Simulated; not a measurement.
The gradient vanishes at this geometry of Sn(Me)4.

```xyz
17

C     -0.2777    -1.4699    -1.5442
Sn     0.0001    -0.0002     0.0000
C     -0.0572     1.9673    -0.8646
C     -1.5684    -0.1876     1.4583
C      1.9034    -0.3100     0.9505
H     -1.2406    -1.3262    -2.0370
H     -0.2510    -2.4755    -1.1215
H      0.5111    -1.3876    -2.2937
H      0.0840     2.7259    -0.0932
H     -1.0187     2.1413    -1.3503
H      0.7327     2.0786    -1.6092
H     -1.4424     0.5533     2.2495
H     -2.5423    -0.0337     0.9909
H     -1.5528    -1.1816     1.9082
H      1.9491    -1.3057     1.3946
H      2.7112    -0.2173     0.2229
H      2.0596     0.4287     1.7383
```
Charge 0, spin multiplicity 1.

### Question
A frequency calculation with PBE0/def2-TZVP with def2 ECPs, restricted as run follows. What does it show?

### Answer
Minimum. Harmonic wavenumbers (cm⁻¹): 82, 87, 87, 88, 132, 132, 141, 141, 141, 509, 530, 530, 530, 669, 669, 669, 779, 779, 779, 780, 780, 1219, 1219, 1219, 1230, 1449, 1449, 1449, 1451, 1451, 1462, 1462, 1462, 3058, 3058, 3058, 3059, 3150, 3150, 3150, 3150, 3150, 3151, 3151, 3151.
